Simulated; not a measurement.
Reaction (ligand exchange at a Ga–C bond): `C[C](=O)[GaH2]` + `OCC(F)(F)F` → `FC(F)(F)C[O][GaH2]` + acetaldehyde

Program: an electronic-structure code. Geometries: PBE0-D4/def2-TZVP. ΔE: electronic, gas phase. CCSD(T)/CBS adds triple-zeta CCSD(T) − MP2 to the extrapolated MP2 energy (def2 sets, frozen cores). This one scheme is used for every species. Functionals use def2-TZVPP. B3LYP here is the variant with VWN-RPA as its local correlation; programs differ in this. For Ga outer-core shells are correlated without core-valence functions, which leaves a few kJ/mol of doubt a bond. Scalar relativity is left out up to krypton. Each species was taken in one conformer, which may not be the lowest.

```json
{"level": "r2SCAN-D4", "ΔE (kJ/mol)": "-90.4", "difference from CCSD(T)/CBS": "2.2"}
{"level": "B97M-V", "ΔE (kJ/mol)": "-95.8", "difference from CCSD(T)/CBS": "-3.2"}
{"level": "B3LYP-D4", "ΔE (kJ/mol)": "-94.2", "difference from CCSD(T)/CBS": "-1.6"}
{"level": "BHLYP-D4", "ΔE (kJ/mol)": "-101.8", "difference from CCSD(T)/CBS": "-9.2"}
{"level": "CAM-B3LYP-D4", "ΔE (kJ/mol)": "-98.1", "difference from CCSD(T)/CBS": "-5.5"}
{"level": "ωB97X-V", "ΔE (kJ/mol)": "-96.5", "difference from CCSD(T)/CBS": "-3.9"}
{"level": "ωB97M-V", "ΔE (kJ/mol)": "-93.2", "difference from CCSD(T)/CBS": "-0.6"}
{"level": "B3LYP", "ΔE (kJ/mol)": "-92.0", "difference from CCSD(T)/CBS": "0.6"}
{"level": "r2SCAN0", "ΔE (kJ/mol)": "-93.4", "difference from CCSD(T)/CBS": "-0.8"}
{"level": "RPA@PBE/def2-TZVPP", "ΔE (kJ/mol)": "-94.9", "difference from CCSD(T)/CBS": "-2.3"}
{"level": "HF/def2-SVP", "ΔE (kJ/mol)": "-116.3", "difference from CCSD(T)/CBS": "-23.7"}
{"level": "MP2/def2-TZVPP", "ΔE (kJ/mol)": "-99.4", "difference from CCSD(T)/CBS": "-6.8"}
{"level": "SCS-MP2/def2-TZVPP", "ΔE (kJ/mol)": "-102.1", "difference from CCSD(T)/CBS": "-9.5"}
{"level": "CCSD(T)/def2-TZVPP", "ΔE (kJ/mol)": "-96.4", "difference from CCSD(T)/CBS": "-3.8"}
{"level": "SCS-MP2/def2-QZVPP", "ΔE (kJ/mol)": "-100.3", "difference from CCSD(T)/CBS": "-7.7"}
{"level": "MP2/CBS(def2)", "ΔE (kJ/mol)": "-95.6", "difference from CCSD(T)/CBS": "-3.0"}
{"level": "CCSD(T)/CBS", "ΔE (kJ/mol)": "-92.6", "difference from CCSD(T)/CBS": "0"}
```

Largest T1 diagnostic among the species: 0.017.

From BLYP to BHLYP (50 % exact exchange), in def2-TZVPP and without D4, ΔE moves by −13.5 kJ/mol. In def2-TZVPP, CCSD(T) changes the Hartree–Fock value by +14.1 kJ/mol (the triples alone add +2.5 kJ/mol) and MP2 changes it by +11.0 kJ/mol.

CCSD(T)/CBS has its own doubt, a few kJ/mol and more with outer-core shells, so smaller differences from it don't rank the levels.

Wall-clock times of runs on species here (7 to 11 atoms): PBE0-D4/def2-TZVPP single point (4 runs), 0.75 to 4.5 s each on 2 to 4 threads; CAM-B3LYP-D4/def2-TZVPP single point (4 runs), 0.9 to 5 s each on 2 to 4 threads; CCSD(T)/def2-SVP single point (4 runs), 0.55 to 27 s each on 2 to 4 threads; B97M-V/def2-TZVPP single point (4 runs), 2 to 14 s each on 2 to 4 threads; CCSD(T)/def2-TZVPP single point (4 runs), 8.5 s to 2.5 min each on 2 to 4 threads, plus one NVIDIA H100 GPU for one of the runs; PBE0-D4/def2-TZVP vibrational analysis (4 runs), 21 s to 4.6 min each on 2 to 4 threads. They ran on various AMD EPYC and Arm Neoverse processors. The hosts and some GPUs were shared, so the times are rough. The program was a development build.
